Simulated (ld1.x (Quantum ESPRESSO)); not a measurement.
californium (Cf): one change to a TM potential, before and after

```json
{
 "Element": "californium (Cf)",
 "Generator": "ld1.x (Quantum ESPRESSO) 7.5",
 "Type": "norm-conserving Troullier–Martins (Kleinman–Bylander form)",
 "Functional": "PBE",
 "Relativity": "scalar-relativistic",
 "Frozen core": "[Xe] 4f14 5d10",
 "Valence charge": "20",
 "Reference configuration": "5f9 6s2 6p6 6d0 7s0 7p0 (charge +3)",
 "Partial waves": "6p (bound): rc 1.75 bohr; 6d (bound, empty): rc 3.25 bohr; 5f (bound): rc 1.10 bohr; 6s (bound): rc 1.50 bohr",
 "Local potential": "the s channel",
 "Core correction": "a·sin(br)/r model core, default radius (core density twice the valence density)"
}
```

Change: wave 5f (bound): rc 1.10 bohr becomes 5f (bound): rc 0.88 bohr.

Cutoffs: the cutoffs (Ry, on a coarse ladder) from which the occupation-weighted sum of valence levels, in a spherical-Bessel basis at the reference potential, stays within 10 and 1 mRy of its value at 400 Ry; they do not see the model core or the augmentation charge, which bear on the density cutoff. Errors are all-electron minus pseudo energies relative to the spin-unpolarised reference configuration.

Question: What does the change do?

Answer: The potential gets harder (180 Ry and 230 Ry → 260 Ry and 300 Ry); the errors of the 7 common tests hardly move; neither file shows a bound ghost. A smaller radius makes the pseudo-wave follow the all-electron one further in, where it bends more sharply, so more plane waves are needed.

| quantity | base | changed |
| --- | --- | --- |
| cutoff, loose | 180 Ry | 260 Ry |
| cutoff, tight | 230 Ry | 300 Ry |
| loose cutoff by channel (10 mRy a level) | p 30 Ry, f 160 Ry, s 55 Ry | p 30 Ry, f 200 Ry, s 55 Ry |
| bound ghosts | none | none |
| error for 5f10 6s2 6p6 6d0 7s2 7p0, meV [ΔE -44.42 eV] | +121 | +114 |
| error for 5f10 6s2 6p6 6d0 7s1 7p0, meV [ΔE -37.82 eV] | +54 | +47 |
| error for 5f10 6s2 6p6 6d0 7s0 7p0, meV [ΔE -25.49 eV] | -83 | -91 |
| error for 5f10 6s2 6p6 6d0 7s0 7p2, meV [ΔE -37.61 eV] | -50 | -57 |
| error for 5f10 6s2 6p6 6d0 7s0 7p1, meV [ΔE -33.52 eV] | -57 | -65 |
| error for 5f9 6s2 6p6 6d0 7s2 7p0, meV [ΔE -34.43 eV] | +380 | +380 |
| error for 5f10 6s2 6p6 6d0.5 7s1.5 7p0, meV [ΔE -42.81 eV] | +81 | +75 |
| s: phases at 3.56 bohr within 0.05 rad from the reference energy up to (Ry; the scan ends near 5) | n/a | n/a |
| p: phases at 3.56 bohr within 0.05 rad from the reference energy up to (Ry; the scan ends near 5) | -1.3 | -1.3 |
| d: phases at 3.56 bohr within 0.05 rad from the reference energy up to (Ry; the scan ends near 5) | -0.1 | -0.1 |
| f: phases at 3.56 bohr within 0.05 rad from the reference energy up to (Ry; the scan ends near 5) | n/a | n/a |

Two timed runs behind this needed 3.2 s of wall time each, on one thread (processor not recorded).
